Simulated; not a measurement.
Reactions of CH$_{5}$BClFOSi (`OB([SiH3])C(F)Cl`).

Calculated with an electronic-structure code (gas phase, PBE0-D4/def2-TZVP geometries, no zero-point term in ΔE). CBS: MP2 limit from def2 TZ/QZ plus the TZ coupled-cluster correction, frozen cores. This one scheme is used for every species, atoms too. DFT in def2-TZVPP. B3LYP here is the variant with VWN-RPA as its local correlation; programs differ in this. Open shells (•) are unrestricted, without spin–orbit coupling. Spin–orbit coupling would lower the free atoms: a little for B, C, Cl, F, O, Si. Each species was taken in one conformer, which may not be the lowest. Close contacts that the SMILES don't draw, and that count in the energies: O···B 1.68 Å in `BCO`.

```csv
reaction,CCSD(T)/CBS(def2) (kcal/mol)
`OB([SiH3])C(F)Cl` + HCl → `FC(Cl)Cl` + `OB[SiH3]`,16.8
`OB([SiH3])C(F)Cl` + H₂ → `OBC(F)Cl` + SiH₄,-12.3
`OB([SiH3])C(F)Cl` + H₂ → `OB[SiH3]` + `FCCl`,-4.1
`OB([SiH3])C(F)Cl` + H–F → `OB(F)[SiH3]` + `FCCl`,-34.6
`OB([SiH3])C(F)Cl` + `O[CH2][AlH][Cl]` → `[SiH3]O[CH2][AlH][Cl]` + `OBC(F)Cl`,-30.6
`OB([SiH3])C(F)Cl` → B• + C• + Cl• + F• + 5 H• + O• + Si•,?
`OB([SiH3])C(F)Cl` → `[CH]F` + `OB([SiH3])Cl`,?
`OB([SiH3])C(F)Cl` → `FCB(Cl)O[SiH3]`,?
`OB([SiH3])C(F)Cl` + `CC[Si]O` → `CC[Si]O[SiH3]` + `OBC(F)Cl`,-29.8
`OB([SiH3])C(F)Cl` + `BCO` → `BCO[SiH3]` + `OBC(F)Cl`,-27.7
```

Task: Fill in the missing values. (An estimate is asked.)

Result: Computed: `OB([SiH3])C(F)Cl` → B• + C• + Cl• + F• + 5 H• + O• + Si•: +928.4 kcal/mol; `OB([SiH3])C(F)Cl` → `[CH]F` + `OB([SiH3])Cl`: +57.9 kcal/mol; `OB([SiH3])C(F)Cl` → `FCB(Cl)O[SiH3]`: -61.7 kcal/mol.

Largest T1 diagnostic: 0.018, for `[CH]F`.

Wall-clock times of runs on species here (2 to 13 atoms): PBE0-D4/def2-TZVPP single point (19 runs), 0.05 to 4.1 s each; PBE0-D4/def2-TZVP relaxation (18 runs), 0.15 to 48 s each; CCSD(T)/def2-TZVPP single point (19 runs), 0.1 s to 4.5 min each; PBE0-D4/def2-TZVP vibrational analysis (16 runs), 0.15 s to 2.3 min each. They ran on 2 to 4 threads of various Arm Neoverse and Intel Xeon processors (where recorded). Some hosts were shared with other jobs. The program was a development build.
